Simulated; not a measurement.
Program: an electronic-structure code.

The input (input.yaml):

```yaml
crystal:
  periodic: [false, false, false]
  atoms:
    - { symbol: Al, position_ang: [-0.021481, 0.088509, -0.15565] }
    - { symbol: F, position_ang: [-0.056971, 0.304636, 1.475524] }
    - { symbol: "N", position_ang: [1.55036, 0.094646, -0.956549] }
    - { symbol: H, position_ang: [1.704563, -0.028079, -1.934788] }
    - { symbol: H, position_ang: [2.419999, 0.226321, -0.484626] }
    - { symbol: "N", position_ang: [-1.557897, -0.138534, -0.992448] }
    - { symbol: H, position_ang: [-2.446126, -0.153176, -0.537133] }
    - { symbol: H, position_ang: [-1.67119, -0.272157, -1.974741] }
    - { symbol: Cl, position_ang: [0.078745, -0.122167, 4.420411] }
magnetization:
  spin_polarized: true
  initial_magnetization: 1
basis:
  gaussian: { orbitals: "6-31G*" }
hamiltonian:
  xc: hf
neb:
  order_check: false
  images: 3
  f_tol: 0.03
  max_iterations: 8
  climbing: true
  final_atoms:
    - { symbol: Cl, position_ang: [-0.67826909, 0.50442342, 3.19016351] }
    - { symbol: H, position_ang: [-1.554757, 0.93031537, -0.77306066] }
    - { symbol: H, position_ang: [-2.32101983, -0.48754345, -0.48501508] }
    - { symbol: "N", position_ang: [-1.44165767, -0.05815689, -0.68004126] }
    - { symbol: H, position_ang: [1.59339482, 0.99916702, -1.35366679] }
    - { symbol: H, position_ang: [2.46901201, -0.38356303, -1.3733217] }
    - { symbol: "N", position_ang: [1.55772767, 0.00536192, -1.25515543] }
    - { symbol: F, position_ang: [0.27785087, -0.56783147, 2.45447886] }
    - { symbol: Al, position_ang: [0.09772022, -0.94217389, -0.86438145] }
  initial_path: idpp
```

Launched with:

```bash
$ dft run input.yaml --threads 2 --pin off --max-ram 3072MiB --backend cpu --events-out ev --progress --plain --runs-dir out
```

**Question.** Does this input run?

**Answer.** The program refused the input.

```
Error: 8 input errors — fix all and re-run
  1. invalid value for `neb.final_atoms`: atom 0 is Cl but atom 0 of crystal.atoms is Al — the final endpoint must list the same atoms in the same order
  2. invalid value for `neb.final_atoms`: atom 1 is H but atom 1 of crystal.atoms is F — the final endpoint must list the same atoms in the same order
  3. invalid value for `neb.final_atoms`: atom 2 is H but atom 2 of crystal.atoms is N — the final endpoint must list the same atoms in the same order
  4. invalid value for `neb.final_atoms`: atom 3 is N but atom 3 of crystal.atoms is H — the final endpoint must list the same atoms in the same order
  5. invalid value for `neb.final_atoms`: atom 5 is H but atom 5 of crystal.atoms is N — the final endpoint must list the same atoms in the same order
  6. invalid value for `neb.final_atoms`: atom 6 is N but atom 6 of crystal.atoms is H — the final endpoint must list the same atoms in the same order
  7. invalid value for `neb.final_atoms`: atom 7 is F but atom 7 of crystal.atoms is H — the final endpoint must list the same atoms in the same order
  8. invalid value for `neb.final_atoms`: atom 8 is Al but atom 8 of crystal.atoms is Cl — the final endpoint must list the same atoms in the same order
```

Run time: the run behind this (9 atoms in its input) lasted 0.03 s of wall time on 2 threads of Arm Neoverse V1. The host was shared, and the program was a development build.
